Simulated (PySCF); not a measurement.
PySCF was given this input:
```python
from pyscf import gto, scf, mp

mol = gto.M(
    atom='''
C     2.93156522   -0.83185398    1.01251503
C     2.26884879   -0.23197949   -0.22489469
C     1.25953278    0.76974812    0.00572995
C     0.10591442    0.97337014   -0.80886193
C    -0.86202049    0.07167935    0.05920992
C    -2.28172790    0.22066413   -0.50761965
C    -3.22209799   -0.67730605    0.28378155
H     2.23150466   -1.48014098    1.53368996
H     3.26479907   -0.05936472    1.70019209
H     3.79191162   -1.42769989    0.72414742
H     1.95620691   -0.99491178   -0.94376323
H     3.04338467    0.36171671   -0.75153622
H     1.35630032    1.36849555    0.90753640
H    -0.28779027    1.98725508   -0.80767628
H     0.16535363    0.56456679   -1.81506205
H    -0.86628763    0.38496040    1.10352167
H    -0.55349450   -0.97140043    0.00011014
H    -2.60603454    1.25815471   -0.42992019
H    -2.28933410   -0.06544629   -1.55940417
H    -3.25016264   -0.39503852    1.33289034
H    -4.22584045   -0.57545062   -0.12235013
H    -2.93060553   -1.72162958    0.20846343
''',
    basis='sto-3g',
    charge=1,
    verbose=4,
)

mf = scf.RHF(mol)
mf.kernel()

pt = mp.MP2(mf)
pt.kernel()
print('E(MP2) = %.10f' % pt.e_tot)
```

Task: What number of basis functions does MP2/STO-3G (PySCF) give?

Result: 50

Task: What SCF-reference HOMO-LUMO gap does MP2/STO-3G give?

Result: 13.18 eV

Task: What MP2 correlation energy does MP2/STO-3G give?

Result: -0.3643 Eh

Task: Give the total energy at the level MP2/STO-3G.

Result: -270.716932 Ha

Task: What is the computed SCF-reference Mulliken (on the basis functions themselves) charges in atom order (MP2/STO-3G)?

Result: C1 -0.18, C2 -0.14, C3 0.22, C4 -0.14, C5 -0.10, C6 -0.08, C7 -0.18, H8 0.09, H9 0.09, H10 0.11, H11 0.13, H12 0.16, H13 0.18, H14 0.14, H15 0.13, H16 0.09, H17 0.09, H18 0.08, H19 0.08, H20 0.07, H21 0.09, H22 0.07
